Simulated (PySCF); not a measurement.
Family: O-capped tin trimers [(RSn)3O(OH)3(HCO2)3]+. Gas-phase values, no solvent. Each species was relaxed from one start; no search for lower structures was made at this level. In the def2 sets, heavy atoms carry core potentials.

Computed with PBE-D3(BJ)/def2-SVP // PBE0-D3(BJ)/def2-SVP run with PySCF. Delta-SCF ions had no search for a lower state. Excitations are Tamm–Dancoff values on a coarser integration grid. The basis has no diffuse functions, so Rydberg states are missing or too high.

```tsv
species	S1–T1 gap (TDA) (eV)	S1 oscillator strength	HOMO–LUMO gap (eV)	S1 excitation (TDA) (eV)	vertical electron affinity (Delta-SCF) (eV)
R = CH3 ([(CH3Sn)3O(OH)3(HCO2)3]+)	0.34	…	4.94	5.18	3.19
R = i-C3H7	0.31	0.020	…	4.62	3.21
R = CF3	0.38	…	4.57	4.82	4.05
R = CF3CH2 ([(CF3CH2Sn)3O(OH)3(HCO2)3]+)	0.35	0.022	…	…	3.56
```

Problem. Complete the blanks.

Solution. 
- R = CH3 ([(CH3Sn)3O(OH)3(HCO2)3]+), S1 oscillator strength: 0.010
- R = i-C3H7, HOMO–LUMO gap (eV): 4.44
- R = CF3, S1 oscillator strength: 0.001
- R = CF3CH2 ([(CF3CH2Sn)3O(OH)3(HCO2)3]+), HOMO–LUMO gap (eV): 4.95
- R = CF3CH2 ([(CF3CH2Sn)3O(OH)3(HCO2)3]+), S1 excitation (TDA) (eV): 5.20
